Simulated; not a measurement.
Values are calculated unless marked as measured or tabulated.
Ionisation ladder of radium, from Ra22+ to Ra43+. Each ion is in the ground configuration listed by NIST, and IE = E(next ion) - E(this ion). Code: a radial shooting solver on a logarithmic mesh with Libxc functionals. Model: Dirac Kohn-Sham, relativistic LDA (MacDonald-Vosko exchange, VWN5 correlation), spin-unpolarised, spherical densities, finite nucleus; open shells fill j = l - 1/2 first; Fermi nuclear charge, rms radius 5.7211 fm.

species           configuration  E (hartree)  IE, Delta-SCF (eV)  IE, NIST (eV)    kind  error (eV)
Ra22+    [Kr] 4d10 4f14 5s2 5p4  -24785.9876              611.00            630  theory       -19.0
Ra23+    [Kr] 4d10 4f14 5s2 5p3  -24763.5339              640.87            660  theory       -19.1
Ra24+    [Kr] 4d10 4f14 5s2 5p2  -24739.9824              723.73            740  theory       -16.3
Ra25+    [Kr] 4d10 4f14 5s2 5p1  -24713.3857              756.38            770  theory       -13.6
Ra26+        [Kr] 4d10 4f14 5s2  -24685.5891              847.77            860  theory       -12.2
Ra27+        [Kr] 4d10 4f14 5s1  -24654.4342              881.43            900  theory       -18.6
Ra28+            [Kr] 4d10 4f14  -24622.0423              1022.9            970  theory       +52.9
Ra29+            [Kr] 4d10 4f13  -24584.4501              1080.7           1040  theory       +40.7
Ra30+            [Kr] 4d10 4f12  -24544.7369              1139.5           1110  theory       +29.5
Ra31+            [Kr] 4d10 4f11  -24502.8609              1199.5           1180  theory       +19.5
Ra32+            [Kr] 4d10 4f10  -24458.7811              1260.6           1250  theory       +10.6
Ra33+             [Kr] 4d10 4f9  -24412.4566              1322.7           1320  theory        +2.7
Ra34+             [Kr] 4d10 4f8  -24363.8475              1386.0           1390  theory        -4.0
Ra35+             [Kr] 4d10 4f7  -24312.9137              1450.3           1460  theory        -9.7
Ra36+             [Kr] 4d10 4f6  -24259.6161              1527.1           1530  theory        -2.9
Ra37+             [Kr] 4d10 4f5  -24203.4969              1594.1           1610  theory       -15.9
Ra38+             [Kr] 4d10 4f4  -24144.9147              1662.2           1680  theory       -17.8
Ra39+             [Kr] 4d10 4f3  -24083.8305              1731.3           1750  theory       -18.7
Ra40+             [Kr] 4d10 4f2  -24020.2060              1801.5           1820  theory       -18.5
Ra41+             [Kr] 4d10 4f1  -23954.0030              1872.7           1880  theory        -7.3
Ra42+                 [Kr] 4d10  -23885.1837              2206.9           2208  theory        -1.1
Ra43+                  [Kr] 4d9  -23804.0813              2273.5           2271  theory        +2.5

Reference values: NIST Atomic Spectra Database (exp. = measured, semi-emp. = semi-empirical, theory = theoretical value adopted there). The ionisation energy per charge of the ion left behind rises most, in proportion, at Ra42+ ([Kr] 4d10), from 44.587 to 51.323 eV. Spin polarisation and multiplet splitting are left out, so open shells lie too high by an amount that depends on their filling.

Beside tabulated values, note that spin-unpolarised runs miss the spin-polarisation part of the exchange energy of open shells.

Timing: 23 timed runs behind this took 0.13 to 0.2 s of wall time each (median 0.16 s), on one thread (processor not recorded).
